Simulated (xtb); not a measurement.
C3H8GeO, SMILES C/C=C/[O][GeH3]. All values are semi-empirical tight-binding results from xtb (GFN2-xTB unless named), good for trends rather than for accurate numbers. Geometry: GFN2-xTB. The structure was generated by enumeration; whether it is a known compound was not checked. One conformer was computed; it need not be the lowest.

For metal compounds this method's bond lengths and energies can be far off.

- orbital gap: 5.01 eV
- zero-point energy: 59.0 kcal/mol
- G − E(el) at 298.15 K (modified RRHO): 38.4 kcal/mol
